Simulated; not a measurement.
The same hydrolysis along the group B, Al, Ga, In.

Calculated with an electronic-structure code (gas phase, PBE0-D4/def2-TZVP geometries, no zero-point term in ΔE). CBS: MP2 limit from def2 TZ/QZ plus the TZ coupled-cluster correction, frozen cores. Small cases extrapolate CCSD(T) itself. DFT in def2-TZVPP. Elements past krypton have def2 core potentials. For Ga, In outer-core shells are correlated without core-valence functions, which leaves a few kJ/mol of doubt a bond. Scalar relativity is left out up to krypton. One conformer a species, not always the lowest.

| reaction | CCSD(T)/CBS(def2) (eV) |
| --- | --- |
| `CB(S)S` + H₂O → `OB(S)S` + CH₄ | -1.08 |
| `[CH3][Al]([SH])[SH]` + H₂O → `[OH][Al]([SH])[SH]` + CH₄ | -1.36 |
| `[CH3][Ga]([SH])[SH]` + H₂O → `[OH][Ga]([SH])[SH]` + CH₄ | ? |
| `[CH3][In]([SH])[SH]` + H₂O → `[OH][In]([SH])[SH]` + CH₄ | -0.43 |

Question: Fill in the missing values. (An estimate is asked.)

Answer: The calculation gave: `[CH3][Ga]([SH])[SH]` + H₂O → `[OH][Ga]([SH])[SH]` + CH₄: -0.59 eV.

Largest T1 diagnostic: 0.015, for `[OH][In]([SH])[SH]`.

Extrapolated directly: `CB(S)S` + H₂O → `OB(S)S` + CH₄.

Wall-clock times of runs on species here (3 to 9 atoms): PBE0-D4/def2-TZVPP single point (10 runs), 0.2 to 6 s each; PBE0-D4/def2-TZVP vibrational analysis (7 runs), 0.8 s to 2.8 min each. They ran on 2 to 4 threads of various AMD EPYC and Intel Xeon processors (where recorded). Some hosts were shared with other jobs. The program was a development build.
